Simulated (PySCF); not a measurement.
A homologous series of growing length: n-germane amino/cyano. All species are isolated molecules in the gas phase. One relaxed conformer stands for each flexible species; it need not be the lowest. Strings in code marks are SMILES.

Computed with PySCF with PBE-D3(BJ)/def2-TZVP // PBE0-D3(BJ)/def2-SVP. 

```csv
n,species,HOMO (eV)
2,`N#[C][GeH2][GeH2][NH2]`,-6.35
3,`[NH2][GeH2][GeH2][GeH2][C]#N`,-6.25
4,`[GeH2]([GeH2][GeH2][GeH2][C]#N)[NH2]`,-6.16
5,`[GeH2]([C]#N)[GeH2][GeH2][GeH2][GeH2][NH2]`,-6.10
```

Q: Fit the HOMO to a + b/n by least squares and give the limit of the infinite chain.

A: a = -5.95 eV and b = -0.82 eV, with a largest residual of 0.02 eV. The limit a is a rough one, since such series level off at large n.
